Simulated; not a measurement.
`C=C[SiH2][O]` radical, 9 atoms. Charge 0, multiplicity 2. All runs use 4 threads of an Arm Neoverse V1 on a shared host. Correlated methods freeze the cores. Open-shell runs search over several starts.

Problem. Give the basis size and wall time and peak host memory of each of these runs. UHF-CCSD(T)/def2-SVP energy; UKS PBE0-D4/def2-TZVP relaxation (18 steps); UKS r2SCANh-D4/def2-TZVPP energy; UKS ωB97M-V/def2-SVP energy; UHF-MP2/def2-QZVPP energy; UKS r2SCAN-D4/def2-TZVPP energy and forces; UKS PBE0-D4/def2-SVP energy; UKS PBE0-D4/def2-TZVPP energy; UKS PBE0-D4/def2-QZVPP energy; UKS PBE0-D4/def2-TZVP frequencies; UHF-CCSD(T)/def2-TZVPP energy; direct RPA on PBE orbitals/def2-TZVPP energy. (Best estimate.)

Solution. The calculation gave: Other jobs shared the machine, so times are rough.

```tsv
level	job	functions	wall time	peak host memory (GiB)
UKS PBE0-D4/def2-SVP	energy	85	2.8 s	0.44
UHF-CCSD(T)/def2-SVP	energy	85	8.5 s	0.53
UKS PBE0-D4/def2-TZVPP	energy	205	8.5 s	0.72
direct RPA on PBE orbitals/def2-TZVPP	energy	205	11 s	0.56
UKS ωB97M-V/def2-SVP	energy	85	11 s	0.44
UKS r2SCAN-D4/def2-TZVPP	energy and forces	205	13 s	0.54
UKS r2SCANh-D4/def2-TZVPP	energy	205	15 s	0.77
UKS PBE0-D4/def2-QZVPP	energy	391	28 s	1.8
UHF-MP2/def2-QZVPP	energy	391	63 s	1.9
UKS PBE0-D4/def2-TZVP	frequencies	160	92 s	0.55
UKS PBE0-D4/def2-TZVP	relaxation (18 steps)	160	100 s	0.56
UHF-CCSD(T)/def2-TZVPP	energy	205	3.3 min	7
```
